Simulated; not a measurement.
I, configuration [Kr] 4d10 5s1 5p5 4f1 (not the ground configuration).

Method: Dirac Kohn-Sham, LDA (Slater exchange, Perdew-Wang correlation), spin-unpolarised, spherical densities, finite nucleus; open shells fill j = l - 1/2 first; Fermi nuclear charge, rms radius 4.75 fm; computed with a radial shooting solver on a logarithmic mesh with Libxc functionals.

Energy parts (eV):
part                       energy
total                 -193533.624
kinetic                205067.082
electron-nucleus      -470040.152
Hartree                 76212.386
exchange-correlation    -4772.941

Orbitals (lengths in bohr, moments of r in powers of bohr; r(90%) holds 90 % of the orbital's charge):
orbital,occ.,eigenvalue (eV),<1/r>,<r>,r(90%)
1s1/2,2,-32930.72,56.78,0.02725,0.0490
2s1/2,2,-5095.052,13.25,0.1168,0.181
2p1/2,2,-4783.649,13.24,0.09851,0.162
2p3/2,4,-4485.327,12.21,0.1042,0.169
3s1/2,2,-1035.228,4.722,0.3143,0.462
3p1/2,2,-906.1912,4.637,0.3043,0.458
3p3/2,4,-850.0735,4.382,0.3159,0.474
3d3/2,4,-621.7527,4.239,0.2867,0.451
3d5/2,6,-609.9385,4.174,0.2903,0.456
4s1/2,2,-189.0957,1.905,0.7400,1.07
4p1/2,2,-144.0049,1.795,0.7724,1.13
4p3/2,4,-132.9585,1.711,0.8010,1.17
4d3/2,4,-60.3391,1.458,0.9133,1.39
4d5/2,6,-58.6080,1.437,0.9248,1.41
5s1/2,1,-25.4550,0.6894,1.903,2.77
5p1/2,2,-15.1697,0.5826,2.229,3.30
5p3/2,3,-13.9567,0.5556,2.325,3.44
4f5/2,1,-0.4377,0.06394,17.34,24.2
4f7/2,0,-0.4377,0.06394,17.34,24.2

The highest occupied level is 4f5/2 at -0.438 eV. The electron density at the nucleus is 2.479e+05 e/bohr^3. Summed over all electrons, <r^2> = 379.7 bohr^2, which gives a Langevin (diamagnetic) susceptibility term of -301 x 10^-6 cm^3/mol. The density falls to 0.001 e/bohr^3 at r = 4.23 bohr.

The calculation behind this took 0.13 s of wall time on one thread of Arm Neoverse V2. The host was shared, so the time is rough.
